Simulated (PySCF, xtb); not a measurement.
B2(mu-H)2(H)4 (B₂H₆), SMILES B.B (of the two monomers; the molecule is their bridged dimer), neutral, multiplicity 1.

GFN2-xTB run with xtb 6.7.1 at its own geometry gives an orbital gap of 5.61 eV and a dipole moment of 0.00 D.

The structure is a stationary point at B3LYP-D3(BJ)/def2-TZVP. The isomer is the one that the SMILES or the coordinates give; other isomers of the formula were not compared.

Question: What does M06-2X/def2-TZVPD run with PySCF give? (The exact figures need the calculation; the answer reports its results.)

Answer: gap 10.54 eV (levels -10.55 and -0.01 eV), dipole 0.00 D.
